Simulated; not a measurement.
Ideal-gas functions of CH$_{4}$BFO (`COBF`) at 400 K and 1 bar, from a frequency run at PBE0-D4/def2-TZVP.

Molar mass 61.85 g/mol, point group Cs (symmetry number 1), electronic degeneracy 1, moments of inertia 10.668, 122.443, 129.934 u Å². Harmonic wavenumbers (cm⁻¹, unscaled): 130, 192, 290, 515, 920, 1021, 1101, 1173, 1192, 1280, 1433, 1490, 1500, 1521, 2617, 3045, 3125, 3134.

Use S(trans) = R[1.5 ln M + 2.5 ln T − 1.1517]; rotational temperatures θ = 24.2544 K / I; S(rot) = R[ln(√π/σ · √(T³/θAθBθC)) + 1.5]; for each mode x = 1.438777 ν̃/T, S = R[x/(eˣ − 1) − ln(1 − e⁻ˣ)] and H = RT x/(eˣ − 1); 1 cm⁻¹ = 0.0119627 kJ/mol; R = 8.31446 J/(mol·K).

**Question.** By hand: the entropy, in J/(mol·K).

**Answer.** Translation 166.4. Rotation: θ = 2.2736, 0.1981, 0.1867 K, giving 102.2. Vibration, mode by mode: 14.71, 11.56, 8.33, 4.28, 1.35, 1.01, 0.80, 0.65, 0.61, 0.47, 0.30, 0.25, 0.24, 0.23, 0.01, 0.00, 0.00, 0.00, in all 44.8. Electronic 0.0. Sum 313.4 J/(mol·K).

**Question.** By hand: H − E and G − E in kJ/mol, counted from the electronic energy.

**Answer.** Zero-point energy ½ × 25679 × 0.0119627 = 153.6; thermal vibration 9.9; translation, rotation and pV give 4 RT = 13.3. H − E = 176.8 kJ/mol, and G − E = 176.8 − 400 × 313.4/1000 = 51.4 kJ/mol.

Vibration gives 14 % of the entropy, 14.7 J/(mol·K) of it from the mode under 150 cm⁻¹: soft modes count most, and the harmonic formula is weakest for them. The sum counts one conformer and one mirror image; others add a mixing term.

Wall-clock times of runs on this molecule (8 atoms): PBE0-D4/def2-TZVP relaxation, 15 s; PBE0-D4/def2-TZVP vibrational analysis, 1.7 min. They ran on 2 threads (processor not recorded). The program was a development build.
